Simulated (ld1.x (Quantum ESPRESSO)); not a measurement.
**tantalum: RRKJ pseudisation with PW91, fully relativistic reference atom.**

ld1.x (Quantum ESPRESSO) 7.5 was run on this input:

```
&input
   title='Ta', zed=73., rel=2, dft='PW91', iswitch=3,
   config='[Xe] 4f14 5d3 6s1 6p0', rel_dist='average',
   nld=5, rlderiv=2.95, eminld=-5.0, emaxld=5.0, deld=0.02
 /
 &inputp
   pseudotype=2, tm=.false., rho0=0.02, lloc=-2, rcloc=1.90,
   nlcc=.true., rcore=1.25,
   file_pseudopw='Ta.UPF', file_wfcaegen='ae.wfc', file_wfcncgen='nc.wfc', file_beta='beta', file_chi='chi'
 /
3
6S  1  0   1.00   0.00  2.70  2.70  0.0
5P  2  1   6.00   0.00  1.65  1.65  0.0
5D  3  2   3.00   0.00  1.65  1.65  0.0
 &test
   configts(1)='5p6 5d3 6s1 6p0'
 /
```

Command:

```bash
ld1.x < Ta.in > Ta.out
```

Resulting log (shortened: banner, matrices, multipoles, cross overlaps and the repeated all-electron block are left out):

```
[... start of the log left out ...]

      Local pseudo, rcloc= 1.886 Estimated cut-off energy=     9.02 Ry

      Computing core charge for nlcc:

       r > 1.26 : true rho core
       r < 1.26 : rho core = a sin(br)/r    a=   7.44  b=   2.09

      Integrated core pseudo-charge :   6.14

     Fully relativistic calculation: |psi|^2

     Wfc 6S LC norm =  0.99994730 SC norm =  0.00005022 missing  0.00000248

     Wfc 5P LC norm =  0.99967714 SC norm =  0.00032285 missing  0.00000002

     Wfc 5P LC norm =  0.99972473 SC norm =  0.00027518 missing  0.00000009

     Wfc 5D LC norm =  0.99988398 SC norm =  0.00011598 missing  0.00000004

     Wfc 5D LC norm =  0.99989227 SC norm =  0.00010509 missing  0.00000264

      Wfc   6S  rcut= 2.677  Estimated cut-off energy=        6.21 Ry
      Using 4 Bessel functions for this wfc, rho(0) = 0.020
      This function has    0 nodes for 0 < r <    2.677

      Wfc   5P  rcut= 1.665  Estimated cut-off energy=       65.71 Ry
      This function has    0 nodes for 0 < r <    1.665
           1        1274        1273   100.43799368706843

 %%%%%%%%%%%%%%%%%%%%%%%%%%%%%%%%%%%%%%%%%%%%%%%%%%%%%%%%%%%%%%%%%%%%%%%%%%%%%%
     Error in routine compute_chi (1):
     n is too large
 %%%%%%%%%%%%%%%%%%%%%%%%%%%%%%%%%%%%%%%%%%%%%%%%%%%%%%%%%%%%%%%%%%%%%%%%%%%%%%

     stopping ...
```

The run stopped because near the origin the numerical χ = (ε − T − V_loc)φ did not join its small-r series within 0.05 bohr.

The run took about 0.16 s on one core of a shared server CPU.
